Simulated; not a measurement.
Question: Isoelectronic series with 68 electrons, each ion in its NIST ground configuration. Method: scalar-relativistic Kohn-Sham, PBEsol, spin-polarised, spherical densities, point nucleus; open shells are filled with parallel spins first (spin-orbit coupling, left out, can overturn this in heavy ions); computed with a radial shooting solver on a logarithmic mesh with Libxc functionals. Total energies (hartree) and mean radii <r> (bohr) (* marks an orbital that is empty in some or all of the ions):

ion    configuration  E (hartree)  4f down  6s down*
Er     [Xe] 4f12 6s2  -13082.2077   0.8465     4.014
Pt10+      [Xe] 4f14  -18382.2238   0.5075     1.771
Bi15+      [Xe] 4f14  -21454.3594   0.4324     1.438
Ra20+      [Xe] 4f14  -24827.1183   0.3796     1.219
Np25+      [Xe] 4f14  -28520.3435   0.3396     1.060
Cf30+      [Xe] 4f14  -32559.3920   0.3078    0.9367
Lr35+      [Xe] 4f14  -36977.3593   0.2818    0.8379

Estimate the row of Ta5+ ([Xe] 4f14).

Answer: E (hartree) -15595.1440; 4f down 0.6316; 6s down* 2.387.

Cost: 8 timed runs behind this took 0.38 to 5.8 s of wall time each (median 0.4 s), on one thread of Arm Neoverse N1. The hosts were shared, so the times are rough.
